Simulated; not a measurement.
Reaction (cleavage of the B–Si bond): `N[SiH2]B(F)F` + CH₃OH → `COB(F)F` + `N[SiH3]`

Computed with an electronic-structure code on PBE0-D4/def2-TZVP structures; ΔE is electronic, products minus reactants. CCSD(T)/CBS adds triple-zeta CCSD(T) − MP2 to the extrapolated MP2 energy (def2 sets, frozen cores). This one scheme is used for every species. Each species was taken in one conformer, which may not be the lowest.

```json
{"species": "`N[SiH2]B(F)F`", "CCSD(T)/CBS(def2) energy (Eh)": "-570.70466"}
{"species": "CH₃OH", "CCSD(T)/CBS(def2) energy (Eh)": "-115.61712"}
{"species": "`COB(F)F`", "CCSD(T)/CBS(def2) energy (Eh)": "-339.57759"}
{"species": "`N[SiH3]`", "CCSD(T)/CBS(def2) energy (Eh)": "-346.80422"}
```

Problem. Work out ΔE.

Solution. ΔE = (-339.57759) + (-346.80422) − (-570.70466) − (-115.61712) = -0.06003 Eh = -157.6 kJ/mol.

Problem. What do rigid-rotor, harmonic-oscillator terms from PBE0-D4/def2-TZVP frequencies (298.15 K, 1 bar) make of the CCSD(T)/CBS value? (Estimate.)

Solution. The calculation gave: ΔZPE = -1.9 kJ/mol, ΔH = -161.7 kJ/mol, ΔS = -13 J/(mol·K), ΔG = -157.7 kJ/mol. Modes under 50 cm⁻¹ make the entropy rough.

Largest T1 diagnostic among the species: 0.013.

From r2SCAN to r2SCAN0 (25 % exact exchange), in def2-TZVPP and without D4, ΔE moves by −4.4 kJ/mol. In def2-TZVPP, CCSD(T) changes the Hartree–Fock value by +19.9 kJ/mol (the triples alone add +2.5 kJ/mol) and MP2 changes it by +15.3 kJ/mol.

Wall-clock times of runs on species here (6 to 9 atoms): PBE0-D4/def2-TZVPP single point (4 runs), 0.6 to 2.8 s each; PBE0-D4/def2-TZVP relaxation (4 runs), 4 to 45 s each; CCSD(T)/def2-TZVPP single point (4 runs), 3.6 s to 1.9 min each; PBE0-D4/def2-TZVP vibrational analysis (4 runs), 15 s to 1.9 min each. They ran on 2 to 4 threads of AMD EPYC 9R45 or Arm Neoverse V2 (where recorded). Some hosts were shared, so the times are rough. The program was a development build.
